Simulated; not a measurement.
Relaxation of W(C5H4Me)2H2 (C12H16W) with RKS PBE-D4/def2-SVP.

```sh
$ dft run in.yaml --threads 2 --pin off --events-out ev --progress --plain --max-ram 32768MiB --backend cuda --devices 0, --max-vram 18GiB
```

```yaml
crystal:
  periodic: [false, false, false]
  atoms:
    - {symbol: W, position_ang: [0.096260, -0.364710, -0.020410]}
    - {symbol: C, position_ang: [0.454940, -0.180900, 2.266290]}
    - {symbol: C, position_ang: [1.705730, -0.047230, 3.089110]}
    - {symbol: C, position_ang: [-0.362310, 0.907050, 1.790480]}
    - {symbol: C, position_ang: [-1.587210, 0.339290, 1.348770]}
    - {symbol: C, position_ang: [-1.562800, -1.064380, 1.600780]}
    - {symbol: C, position_ang: [-0.332070, -1.380910, 2.173720]}
    - {symbol: H, position_ang: [2.351720, -0.910760, 2.939440]}
    - {symbol: H, position_ang: [1.451450, 0.019320, 4.149620]}
    - {symbol: H, position_ang: [2.254350, 0.848140, 2.805020]}
    - {symbol: H, position_ang: [-0.165770, 1.956640, 1.962410]}
    - {symbol: H, position_ang: [-2.473680, 0.906590, 1.087740]}
    - {symbol: H, position_ang: [-2.389410, -1.746260, 1.454720]}
    - {symbol: H, position_ang: [-0.025660, -2.349000, 2.547880]}
    - {symbol: C, position_ang: [0.192740, 0.653880, -2.293400]}
    - {symbol: C, position_ang: [1.154990, 1.615690, -2.917430]}
    - {symbol: C, position_ang: [0.327680, -0.774940, -2.309980]}
    - {symbol: C, position_ang: [-0.880760, -1.355610, -1.795380]}
    - {symbol: C, position_ang: [-1.701450, -0.271170, -1.381270]}
    - {symbol: C, position_ang: [-1.033070, 0.956140, -1.691580]}
    - {symbol: H, position_ang: [1.064420, 2.604170, -2.472740]}
    - {symbol: H, position_ang: [0.944260, 1.696750, -3.985890]}
    - {symbol: H, position_ang: [2.177980, 1.266210, -2.794270]}
    - {symbol: H, position_ang: [1.087340, -1.306470, -2.875280]}
    - {symbol: H, position_ang: [-1.186600, -2.384810, -1.921990]}
    - {symbol: H, position_ang: [-2.751450, -0.352670, -1.121460]}
    - {symbol: H, position_ang: [-1.456410, 1.946630, -1.591620]}
    - {symbol: H, position_ang: [1.530500, 0.413480, -0.080890]}
    - {symbol: H, position_ang: [1.114310, -1.640160, 0.037620]}
basis:
  gaussian: {orbitals: def2-SVP}
hamiltonian: {xc: pbe, dispersion: d4}
scf: {lower_state_search: "off"}
output: {orbitals: {seedname: orbitals}}
relax: {f_tol: 0.03, max_steps: 70}
```

Hardware: 2 threads of AMD EPYC 7R13 on a shared host and a share (18 GiB) of an NVIDIA H100 80GB HBM3. Wall time 49 s, peak host memory 0.93 GiB.

Positions (Å) and forces (eV/Å) at steps 1, 2, 3, 4, 5, 6, 7, 8, 9 of 13:

```xyz
29
step=1 energy=-14506.8721 eV
W     0.096   -0.365   -0.020   -3.698    0.751   -0.073
C     0.455   -0.181    2.266    0.440   -0.056    0.415
C     1.706   -0.047    3.089   -0.505   -0.095   -0.691
C    -0.362    0.907    1.790    0.359    0.265    0.213
C    -1.587    0.339    1.349   -0.388    0.027    0.372
C    -1.563   -1.064    1.601   -0.329   -0.098    0.111
C    -0.332   -1.381    2.174    0.653    0.199   -0.123
H     2.352   -0.911    2.939    0.443   -0.458   -0.033
H     1.451    0.019    4.150   -0.122    0.048    0.590
H     2.254    0.848    2.805    0.388    0.499   -0.131
H    -0.166    1.957    1.962    0.179    0.525   -0.108
H    -2.474    0.907    1.088   -0.267    0.193   -0.431
H    -2.389   -1.746    1.455   -0.339   -0.419   -0.280
H    -0.026   -2.349    2.548    0.223   -0.541   -0.053
C     0.193    0.654   -2.293    0.907   -0.122   -0.125
C     1.155    1.616   -2.917   -0.375   -0.407    0.479
C     0.328   -0.775   -2.310   -0.001    0.096   -0.113
C    -0.881   -1.356   -1.795    0.199   -0.544   -0.232
C    -1.701   -0.271   -1.381   -0.367    0.186   -0.382
C    -1.033    0.956   -1.692   -0.224    0.183    0.009
H     1.064    2.604   -2.473   -0.001    0.605    0.241
H     0.944    1.697   -3.986   -0.104    0.052   -0.602
H     2.178    1.266   -2.794    0.613   -0.143    0.037
H     1.087   -1.306   -2.875    0.472   -0.229    0.149
H    -1.187   -2.385   -1.922   -0.091   -0.547    0.116
H    -2.751   -0.353   -1.121   -0.305   -0.039    0.426
H    -1.456    1.947   -1.592   -0.092    0.548    0.235
H     1.530    0.413   -0.081    1.382    0.731   -0.017
H     1.114   -1.640    0.038    0.949   -1.211    0.003
29
step=2 energy=-14507.4546 eV
W    -0.066   -0.327   -0.020    0.658   -0.204   -0.104
C     0.451   -0.158    2.271    0.137   -0.081    0.119
C     1.739   -0.035    3.038   -0.238   -0.006   -0.378
C    -0.394    0.935    1.832    0.148    0.183    0.186
C    -1.648    0.355    1.445   -0.398    0.095   -0.040
C    -1.592   -1.065    1.657   -0.208   -0.222   -0.344
C    -0.307   -1.380    2.143    0.438   -0.002    0.028
H     2.392   -0.908    2.872    0.128   -0.130   -0.042
H     1.513    0.024    4.120    0.008    0.020    0.141
H     2.291    0.872    2.750    0.138    0.152   -0.060
H    -0.159    2.000    1.927   -0.015    0.009   -0.017
H    -2.519    0.911    1.073    0.021   -0.033    0.065
H    -2.379   -1.791    1.412    0.018    0.048    0.037
H     0.068   -2.384    2.399   -0.068    0.172   -0.096
C     0.206    0.640   -2.281    0.418   -0.227    0.046
C     1.191    1.604   -2.869   -0.141   -0.175    0.219
C     0.322   -0.796   -2.289    0.291   -0.107   -0.164
C    -0.921   -1.376   -1.832    0.080   -0.305   -0.047
C    -1.765   -0.269   -1.476   -0.359    0.089    0.031
C    -1.060    0.960   -1.742   -0.198    0.218    0.205
H     1.093    2.606   -2.424    0.017    0.161    0.096
H     0.996    1.693   -3.955   -0.005    0.024   -0.154
H     2.226    1.254   -2.736    0.198   -0.038    0.030
H     1.184   -1.349   -2.710   -0.268    0.165    0.305
H    -1.192   -2.435   -1.880   -0.024   -0.002    0.030
H    -2.797   -0.346   -1.113    0.022    0.013   -0.042
H    -1.434    1.976   -1.563   -0.018    0.001   -0.066
H     1.503    0.462   -0.064   -0.429   -0.106    0.055
H     1.058   -1.675    0.016   -0.350    0.287   -0.038
29
step=3 energy=-14507.6038 eV
W    -0.123   -0.315   -0.022   -0.053    0.074   -0.009
C     0.449   -0.132    2.229    0.142   -0.141    0.096
C     1.790    0.002    2.899   -0.177    0.022   -0.014
C    -0.443    0.950    1.846   -0.018   -0.041    0.031
C    -1.698    0.345    1.476   -0.080   -0.047   -0.018
C    -1.592   -1.084    1.636   -0.070   -0.046   -0.014
C    -0.282   -1.369    2.099    0.246   -0.005    0.029
H     2.444   -0.866    2.689   -0.033    0.026   -0.043
H     1.638    0.054    4.003    0.080    0.017   -0.086
H     2.319    0.921    2.583   -0.005   -0.011   -0.032
H    -0.224    2.021    1.936   -0.034   -0.042   -0.020
H    -2.592    0.886    1.136    0.043   -0.048    0.047
H    -2.365   -1.827    1.395    0.044    0.063    0.049
H     0.132   -2.369    2.302   -0.087    0.153   -0.016
C     0.229    0.613   -2.220    0.108   -0.154   -0.058
C     1.260    1.571   -2.742   -0.081   -0.059   -0.023
C     0.315   -0.825   -2.237    0.381   -0.036   -0.094
C    -0.954   -1.391   -1.826    0.053   -0.033    0.009
C    -1.805   -0.267   -1.512   -0.056    0.089   -0.030
C    -1.070    0.956   -1.751   -0.045    0.041    0.033
H     1.160    2.572   -2.281    0.020   -0.019    0.044
H     1.112    1.687   -3.839    0.045    0.014    0.059
H     2.290    1.204   -2.575   -0.007   -0.009    0.032
H     1.214   -1.390   -2.548   -0.324    0.153    0.079
H    -1.228   -2.452   -1.856   -0.016    0.056    0.010
H    -2.849   -0.329   -1.180    0.044    0.020   -0.041
H    -1.445    1.979   -1.607    0.027   -0.064   -0.035
H     1.385    0.539   -0.023   -0.109   -0.150   -0.019
H     0.933   -1.683   -0.012   -0.038    0.176    0.035
29
step=4 energy=-14507.6718 eV
W    -0.200   -0.305   -0.018   -0.119    0.048    0.042
C     0.439   -0.117    2.204    0.021    0.045    0.094
C     1.823    0.059    2.771   -0.110    0.049    0.144
C    -0.510    0.937    1.866    0.098   -0.078   -0.024
C    -1.757    0.291    1.530    0.045   -0.072   -0.017
C    -1.592   -1.135    1.678    0.052    0.008    0.005
C    -0.253   -1.375    2.096    0.025    0.085   -0.010
H     2.482   -0.795    2.510   -0.081    0.064   -0.017
H     1.766    0.116    3.888    0.055    0.014   -0.237
H     2.307    0.988    2.402   -0.077   -0.088    0.023
H    -0.323    2.014    1.943   -0.027   -0.024    0.011
H    -2.682    0.802    1.231    0.047   -0.047    0.032
H    -2.351   -1.901    1.476    0.034    0.016    0.017
H     0.196   -2.357    2.286   -0.032    0.026   -0.005
C     0.255    0.597   -2.193   -0.020   -0.027   -0.026
C     1.340    1.535   -2.638   -0.035   -0.019   -0.125
C     0.305   -0.839   -2.213    0.003   -0.002   -0.013
C    -0.991   -1.375   -1.839    0.079    0.058   -0.053
C    -1.834   -0.230   -1.568    0.052    0.032    0.000
C    -1.060    0.974   -1.780    0.052   -0.012    0.025
H     1.251    2.525   -2.146    0.005   -0.069    0.008
H     1.255    1.694   -3.739    0.048   -0.011    0.158
H     2.351    1.131   -2.427   -0.096    0.009   -0.005
H     1.192   -1.423   -2.491   -0.094    0.014    0.022
H    -1.288   -2.429   -1.870   -0.016    0.023   -0.013
H    -2.893   -0.266   -1.281    0.051    0.015   -0.017
H    -1.419    2.005   -1.665    0.033   -0.031   -0.007
H     1.310    0.505   -0.021   -0.011    0.010    0.030
H     0.882   -1.629    0.008    0.018   -0.034   -0.043
29
step=5 energy=-14507.6471 eV rejected
W    -0.219   -0.306   -0.014   -0.064   -0.127   -0.030
C     0.407   -0.086    2.243   -0.084   -0.091   -0.217
C     1.778    0.159    2.724    0.769    0.011   -0.039
C    -0.564    0.908    1.868   -0.287    0.154    0.094
C    -1.770    0.188    1.546   -0.472    0.302   -0.240
C    -1.532   -1.219    1.684   -0.342   -0.136   -0.127
C    -0.194   -1.374    2.107    0.229   -0.248    0.156
H     2.423   -0.668    2.367    0.181    0.100    0.139
H     1.846    0.208    3.830   -0.074   -0.013    0.086
H     2.176    1.103    2.306    0.076    0.011    0.055
H    -0.447    1.993    1.957    0.007    0.005    0.010
H    -2.723    0.645    1.262   -0.062    0.013   -0.011
H    -2.253   -2.022    1.493   -0.002   -0.030    0.010
H     0.297   -2.334    2.296    0.102   -0.003    0.022
C     0.272    0.569   -2.214    0.223    0.115    0.203
C     1.388    1.465   -2.605    0.434    0.168    0.120
C     0.261   -0.857   -2.227    0.111   -0.079   -0.201
C    -1.051   -1.316   -1.867   -0.320   -0.251    0.175
C    -1.823   -0.136   -1.561   -0.449   -0.087    0.104
C    -0.993    1.023   -1.754   -0.187    0.129   -0.045
H     1.330    2.409   -2.029    0.098    0.026   -0.070
H     1.357    1.714   -3.686   -0.058   -0.042   -0.045
H     2.359    0.985   -2.384    0.089    0.078   -0.065
H     1.101   -1.502   -2.499    0.078    0.023   -0.081
H    -1.413   -2.347   -1.915   -0.007   -0.023    0.029
H    -2.880   -0.125   -1.275   -0.036    0.002   -0.008
H    -1.286    2.071   -1.630   -0.003    0.023   -0.025
H     1.296    0.487    0.013    0.018    0.017   -0.023
H     0.856   -1.634   -0.036    0.033   -0.046    0.028
29
step=6 energy=-14507.7016 eV
W    -0.219   -0.314   -0.019   -0.017    0.083    0.004
C     0.431   -0.101    2.213   -0.021   -0.010    0.019
C     1.815    0.112    2.748    0.050    0.017    0.008
C    -0.541    0.922    1.865   -0.006   -0.026   -0.016
C    -1.771    0.240    1.535   -0.029    0.007   -0.015
C    -1.567   -1.179    1.685   -0.003   -0.038   -0.011
C    -0.222   -1.376    2.103    0.018    0.015    0.016
H     2.481   -0.726    2.460   -0.007    0.032    0.008
H     1.802    0.170    3.860   -0.012    0.012   -0.047
H     2.262    1.047    2.358   -0.021   -0.013    0.012
H    -0.389    2.004    1.949   -0.009   -0.016   -0.010
H    -2.713    0.724    1.247    0.014   -0.023    0.013
H    -2.308   -1.965    1.496    0.025   -0.006    0.011
H     0.250   -2.347    2.297    0.012    0.011   -0.007
C     0.268    0.586   -2.191   -0.003   -0.015   -0.021
C     1.375    1.503   -2.613    0.045    0.013    0.001
C     0.278   -0.848   -2.227   -0.005    0.004   -0.004
C    -1.028   -1.349   -1.856   -0.015    0.002   -0.024
C    -1.839   -0.185   -1.570   -0.018    0.012    0.019
C    -1.032    0.998   -1.769   -0.003   -0.010    0.029
H     1.311    2.476   -2.087    0.016   -0.037   -0.008
H     1.306    1.700   -3.705    0.005   -0.017    0.041
H     2.370    1.063   -2.405   -0.018    0.003   -0.011
H     1.142   -1.459   -2.512   -0.013    0.003    0.006
H    -1.357   -2.394   -1.898   -0.005    0.022   -0.006
H    -2.899   -0.197   -1.289    0.013    0.014   -0.008
H    -1.361    2.038   -1.653    0.019   -0.006    0.006
H     1.290    0.497   -0.002   -0.008   -0.012   -0.002
H     0.863   -1.641   -0.020   -0.004   -0.021   -0.002
29
step=7 energy=-14507.7232 eV
W    -0.233   -0.314   -0.021   -0.065   -0.086    0.046
C     0.425   -0.089    2.214   -0.030   -0.020   -0.017
C     1.807    0.168    2.733    0.061    0.015   -0.052
C    -0.577    0.902    1.863   -0.013    0.017    0.032
C    -1.789    0.181    1.539   -0.004    0.016   -0.046
C    -1.537   -1.231    1.684    0.006   -0.014   -0.030
C    -0.184   -1.383    2.102    0.003    0.017    0.005
H     2.493   -0.650    2.437    0.004    0.024    0.012
H     1.809    0.229    3.842   -0.025    0.012    0.026
H     2.221    1.114    2.334   -0.014    0.002    0.010
H    -0.458    1.989    1.943   -0.009   -0.027    0.008
H    -2.748    0.637    1.262    0.014   -0.020    0.014
H    -2.254   -2.042    1.505    0.032   -0.002    0.009
H     0.319   -2.339    2.290    0.017    0.027    0.000
C     0.279    0.578   -2.188    0.005    0.010    0.025
C     1.416    1.466   -2.595    0.050    0.008    0.043
C     0.245   -0.854   -2.237   -0.026   -0.005   -0.031
C    -1.075   -1.317   -1.870   -0.019    0.026    0.019
C    -1.850   -0.132   -1.566    0.003   -0.001    0.002
C    -1.006    1.028   -1.753   -0.001    0.006    0.000
H     1.385    2.427   -2.045    0.014   -0.036   -0.019
H     1.352    1.690   -3.681   -0.002   -0.010   -0.004
H     2.395    0.989   -2.399   -0.015    0.000   -0.015
H     1.089   -1.492   -2.524   -0.010    0.014   -0.008
H    -1.435   -2.351   -1.919    0.005    0.028    0.005
H    -2.910   -0.116   -1.286    0.012    0.014   -0.009
H    -1.300    2.077   -1.627    0.013   -0.015   -0.004
H     1.280    0.486   -0.001    0.008    0.000    0.006
H     0.841   -1.651   -0.035   -0.011    0.001   -0.026
29
step=8 energy=-14507.7512 eV
W    -0.257   -0.340   -0.025    0.038    0.200   -0.044
C     0.420   -0.069    2.212   -0.061   -0.031    0.028
C     1.795    0.256    2.719    0.027    0.018   -0.095
C    -0.628    0.872    1.860   -0.021   -0.079    0.008
C    -1.809    0.095    1.538    0.025   -0.003    0.029
C    -1.489   -1.308    1.684   -0.004   -0.005   -0.029
C    -0.126   -1.390    2.104   -0.018    0.015   -0.042
H     2.517   -0.531    2.423   -0.017    0.043    0.019
H     1.799    0.322    3.827   -0.022    0.011    0.047
H     2.159    1.220    2.314   -0.022   -0.025    0.019
H    -0.561    1.964    1.946    0.004   -0.060   -0.026
H    -2.793    0.506    1.278    0.049   -0.035    0.016
H    -2.168   -2.155    1.521    0.052    0.033    0.025
H     0.424   -2.321    2.291    0.000    0.067   -0.011
C     0.298    0.569   -2.176   -0.030   -0.034   -0.010
C     1.475    1.411   -2.572    0.056   -0.013    0.087
C     0.191   -0.858   -2.264   -0.023    0.027    0.042
C    -1.145   -1.266   -1.891   -0.041    0.023   -0.021
C    -1.864   -0.051   -1.560    0.042   -0.005    0.011
C    -0.965    1.074   -1.722   -0.006   -0.084    0.016
H     1.501    2.356   -1.992    0.008   -0.077   -0.047
H     1.408    1.671   -3.650    0.006   -0.008    0.000
H     2.432    0.878   -2.403   -0.062    0.028   -0.026
H     1.001   -1.532   -2.570   -0.032    0.046    0.009
H    -1.552   -2.282   -1.952    0.013    0.063   -0.014
H    -2.924    0.009   -1.285    0.034    0.014   -0.006
H    -1.208    2.135   -1.584    0.017   -0.061    0.009
H     1.262    0.449    0.008   -0.001   -0.036    0.008
H     0.806   -1.684   -0.079   -0.012   -0.031   -0.002
29
step=9 energy=-14507.7717 eV
W    -0.271   -0.324   -0.034   -0.071   -0.486    0.083
C     0.411   -0.047    2.217   -0.061   -0.036   -0.040
C     1.765    0.368    2.724   -0.003    0.009   -0.164
C    -0.695    0.827    1.872   -0.008   -0.054    0.122
C    -1.829   -0.023    1.542    0.092    0.000    0.033
C    -1.413   -1.410    1.659    0.040    0.170   -0.083
C    -0.040   -1.400    2.076   -0.044    0.074   -0.030
H     2.542   -0.363    2.417   -0.073    0.087    0.040
H     1.767    0.423    3.833   -0.026    0.005    0.043
H     2.060    1.363    2.329   -0.043   -0.100    0.040
H    -0.697    1.922    1.969    0.002   -0.128   -0.006
H    -2.844    0.329    1.309    0.111   -0.052    0.021
H    -2.039   -2.300    1.508    0.086    0.092    0.008
H     0.576   -2.296    2.247   -0.044    0.132   -0.018
C     0.315    0.552   -2.173   -0.049   -0.018    0.000
C     1.546    1.323   -2.559    0.061   -0.024    0.105
C     0.114   -0.864   -2.288   -0.046    0.067   -0.001
C    -1.241   -1.193   -1.907    0.051    0.158    0.058
C    -1.881    0.059   -1.542    0.099    0.012   -0.063
C    -0.912    1.131   -1.694    0.001   -0.051   -0.036
H     1.648    2.247   -1.949   -0.017   -0.158   -0.094
H     1.481    1.624   -3.627    0.023   -0.015    0.015
H     2.467    0.717   -2.422   -0.146    0.089   -0.036
H     0.876   -1.587   -2.613   -0.076    0.105    0.033
H    -1.712   -2.183   -1.981    0.055    0.113    0.032
H    -2.936    0.180   -1.262    0.085    0.011   -0.008
H    -1.086    2.206   -1.540    0.012   -0.126   -0.022
H     1.270    0.416    0.019    0.003    0.040   -0.004
H     0.758   -1.699   -0.130   -0.015    0.084   -0.027
```

In the def2 sets W takes a core potential; there is no spin–orbit coupling.
